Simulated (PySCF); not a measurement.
Li2, charge +1, doublet, at a GFN2-xTB geometry (such geometries of metal compounds can be far from the true shape) (a state made from the parent by changing its charge; the spin is typed, not shown lowest); PySCF with M062X/def2-SV(P).

A correct input:

PySCF was given this input:
```python
from pyscf import gto, scf, dft

mol = gto.Mole()
mol.atom = '''
    Li   -0.000000   -0.000000   -1.370322
    Li    0.000000    0.000000    1.370322
'''
mol.basis = 'def2-sv(p)'
mol.charge = 1
mol.spin = 1
mol.verbose = 4
mol.build()

mf = dft.UKS(mol)
mf.xc = 'm062x'
mf.kernel()
mf.analyze()
```

It converges to -14.78618 Eh.

Edit:
```diff
 mf.xc = 'm062x'
+mf.disp = 'd3-bj'
 mf.kernel()
```

Problem. What happens when this is run?

Solution. The dispersion key is misspelt. The program stops before any SCF cycle: `ValueError: Unknown dispersion version d3-bj.`.

Edit:
```diff
 mol.spin = 1
+mol.max_memory = 4
 mol.build()
```

Problem. What does the program do after this edit?

Solution. max_memory was typed in GB, but PySCF reads MB. The program accepts it and gives the same energy as the correct input, -14.78618 Eh, so here the slip does no harm.

Edit:
```diff
 mf = dft.UKS(mol)
-mf.xc = 'm062x'
+mf0 = mf
+mf = mf0.density_fit(auxbasis='def2-universal-jkfit')
+mf0.xc = 'm062x'
 mf.kernel()
```

Problem. What happens when this is run?

Solution. xc was set on the first object after density_fit() had made a second one. The run ends without an error, but with the wrong result: -14.51550 Eh against -14.78618 Eh for the correct input (169.9 kcal/mol). Signs: functional in use LDA,VWN in place of m062x.

Edit:
```diff
 mf = dft.UKS(mol)
-mf.xc = 'm062x'
+mf.functional = 'm062x'
 mf.kernel()
```

Problem. Predict the outcome of the edited job.

Solution. The functional was set on a name that is no attribute, so the default LDA ran. The run ends without an error, but with the wrong result: -14.51550 Eh against -14.78618 Eh for the correct input (169.9 kcal/mol). Signs: functional in use LDA,VWN in place of m062x.
